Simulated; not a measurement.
Input (PBE/def2-TZVPD):

Input:
```yaml
crystal:
  periodic: [false, false, false]
  atoms:
    - {symbol: O, position_ang: [-0.35430591, 1.36020506, 0.13305980]}
    - {symbol: S, position_ang: [-0.23161050, -0.04337790, -0.35678804]}
    - {symbol: O, position_ang: [-0.87606018, -1.00492282, 0.56807944]}
    - {symbol: O, position_ang: [1.48814623, -0.30474803, -0.07230899]}
    - {symbol: H, position_ang: [1.64352704, 0.28977270, 0.67796676]}
basis:
  gaussian:
    orbitals: def2-TZVPD
hamiltonian:
  xc: {name: PBE}
total_charge: -1
output: {forces: true}
```

Output:

```
WARN dft: RAYON_NUM_THREADS=1 ignored (pool sized by the plan → 1); use --threads N
Functional definition: PBE
integrals: 0.08 GiB planned
896 factors; their error is unknown
mean field: 0.63 GiB planned
mean field evaluation 1: about -16980.8297 eV, gradient 6.1e1 eV
mean field evaluation 2: about -16943.9431 eV, gradient 1.6e2 eV
mean field evaluation 4: about -16986.6117 eV, gradient 1.5e1 eV
mean field evaluation 8: about -16987.0013 eV, gradient 1.1e-1 eV
mean field evaluation 16: about -16986.9940 eV, gradient 2.4e-4 eV
mean field -16986.99396466 eV, -624.2605140033 hartree, gradient 2.5e-5 eV, S^2 0.000000; 0 other end points of the search recorded, 0 dependent functions left out
the calculation of the forces begins
reference -16986.99400797 eV, -624.2605155949 hartree; 21, 21 occupied and 154, 154 virtual orbitals, 896 factors
Total energy: -16986.99400797 eV, -624.2605155949 hartree
Atom 0 at    -0.354306     1.360205     0.133060 Å, force    -0.116925     0.746320     0.168454 eV/Å
Atom 1 at    -0.231610    -0.043378    -0.356788 Å, force     0.166675    -0.064445    -0.573439 eV/Å
Atom 2 at    -0.876060    -1.004923     0.568079 Å, force    -0.394538    -0.586547     0.419850 eV/Å
Atom 3 at     1.488146    -0.304748    -0.072309 Å, force     0.263216    -0.424459    -0.361877 eV/Å
Atom 4 at     1.643527     0.289773     0.677967 Å, force     0.081572     0.329132     0.347013 eV/Å
Dipole moment:     0.191723     0.052206    -0.093052 e Å
```
